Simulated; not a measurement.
Consider the redistribution: `C=[CH][AlH][CH3]` + `ClB[SiH]1C[SiH2]1` → `C=[CH][AlH][Cl]` + `CB[SiH]1C[SiH2]1`.

Isolated molecules relaxed with PBE0-D4/def2-TZVP; ΔE leaves out vibrations. CBS: MP2 limit from def2 TZ/QZ plus the TZ coupled-cluster correction, frozen cores. DFT in def2-TZVPP. B3LYP here is the variant with VWN-RPA as its local correlation; programs differ in this. Each species was taken in one conformer, which may not be the lowest.

```csv
level,ΔE (kJ/mol),difference from CCSD(T)/CBS
PBE-D4,-114.5,-1.0
r2SCAN-D4,-113.9,-0.4
PBE0-D4,-114.6,-1.1
B3LYP-D4,-104.8,8.7
ωB97X-V,-104.5,9.0
ωB97M-V,-113.1,0.4
B2PLYP,-107.5,6.0
PBE,-113.0,0.5
r2SCAN,-113.6,-0.1
PBE0,-113.6,-0.1
B3LYP,-102.4,11.1
HF/def2-TZVPP,-80.8,32.7
MP2/def2-TZVPP,-120.0,-6.5
SCS-MP2/def2-TZVPP,-112.5,1.0
CCSD/def2-TZVPP,-106.6,6.9
CCSD(T)/def2-TZVPP,-111.2,2.3
HF/def2-QZVPP,-81.0,32.5
MP2/def2-QZVPP,-121.3,-7.8
SCS-MP2/def2-QZVPP,-113.6,-0.1
HF/CBS(def2),-81.0,32.5
MP2/CBS(def2),-122.2,-8.7
CCSD/CBS(def2),-108.9,4.6
CCSD(T)/CBS,-113.5,0
```

Largest T1 diagnostic among the species: 0.015.

In def2-TZVPP, CCSD(T) changes the Hartree–Fock value by −30.4 kJ/mol (the triples alone add −4.6 kJ/mol) and MP2 changes it by −39.2 kJ/mol.

CCSD(T)/CBS has its own doubt, a few kJ/mol and more with outer-core shells, so smaller differences from it don't rank the levels.

Wall times of runs on species here (8 to 14 atoms): PBE-D4/def2-TZVPP single point (4 runs), 1.9 to 3.8 s each on 2 to 4 threads; PBE0-D4/def2-TZVP vibrational analysis (2 runs), 2.1 to 2.9 min each on 2 threads. The processor was Arm Neoverse V1 (where recorded). Some hosts were shared, so the times are rough. The program was a development build.
